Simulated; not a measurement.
Energy profile

The step: CH₇NO₂Si ([CH3][Si]([NH2])([OH])[OH]) → CH₄O₂Si ([CH2][Si]([OH])[OH]) + NH₃ (still joined by a long Si–N bond); bonds formed: N2–H4; bonds broken: C3–H4; bonds weakened to dative contacts: Si1–N2 (atoms numbered as in the saddle structure below).

| atom | x (Å) | y (Å) | z (Å) |
| --- | --- | --- | --- |
| Si1 | -0.4371 | 0.2487 | -0.1807 |
| N2 | 1.2245 | 0.2922 | 0.7029 |
| C3 | -0.5180 | -1.4934 | 0.1074 |
| H4 | 0.9720 | -0.8668 | 0.5320 |
| O5 | -1.3469 | 1.4256 | 0.5074 |
| O6 | -0.0894 | 0.7569 | -1.7077 |
| H7 | 2.0246 | 0.6280 | 0.1819 |
| H8 | 1.2680 | 0.6156 | 1.6623 |
| H9 | -0.8347 | -1.7832 | 1.1133 |
| H10 | -0.9521 | -2.1584 | -0.6369 |
| H11 | -1.3540 | 2.2780 | 0.0670 |
| H12 | 0.0432 | 0.0569 | -2.3489 |

Electronic energies by CCSD(T) at an estimated basis limit (MP2 extrapolated from triple and quadruple zeta, plus CCSD(T) − MP2 in triple zeta), on PBE0-D4/def2-TZVP structures; CH$_{7}$NO$_{2}$Si, singlet; no counterpoise correction. Computed with an electronic-structure code (basis: def2-TZVPP and def2-QZVPP); correlated methods freeze the cores. Extrapolation: Hartree–Fock as exp(−7.88 √X), correlation as X^−2.97.

Q: Give the profile in kJ/mol, counted from the start structure. (Judge from chemistry; the value comes from the calculation.)

A: The calculation gives:
```csv
point,kJ/mol
start structure,0.0
saddle,295.6
end structure,225.5
"separated: CH$_{4}$O$_{2}$Si (linked as [CH2][Si]([OH])[OH]; Si1, C3, O5, O6, H9, H10, H11, H12; singlet) + NH$_{3}$ (N2, H4, H7, H8; singlet)",320.9
```

T1 diagnostic: at most 0.013.

For scale, one of the runs: CCSD(T)/def2-TZVPP, 264 basis functions, launched by `dft run in.yaml --threads 8 --pin off --events-out ev --progress --plain --max-ram 19148MiB`. The run took 2 min on 8 CPU threads of an Arm Neoverse V1 (shared host), with 6.7 GiB of host memory at its peak.
